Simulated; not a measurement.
CH₃BF₂O, SMILES `COB(F)F`. The species carries charge 0 and has multiplicity 1.

```xyz
8

C    -0.079   -0.215    1.067
O    -0.712    0.060   -0.170
B    -0.029    0.267   -1.301
F    -0.691    0.517   -2.416
F     1.297    0.234   -1.362
H    -0.367    0.555    1.784
H    -0.427   -1.184    1.428
H     1.008   -0.233    0.971
```

Question: Give the diagnostics of a CCSD(T)/def2-TZVPP run (frozen core). (An estimate is asked.)

Answer: the program gave: T1 = 0.0118, largest single amplitude 0.029, largest double 0.021, (T) share of the correlation energy 3.1 %, 9 CCSD cycles. The RHF solution is stable towards an unrestricted one. T1 lies under the customary mark of 0.02 for closed shells.
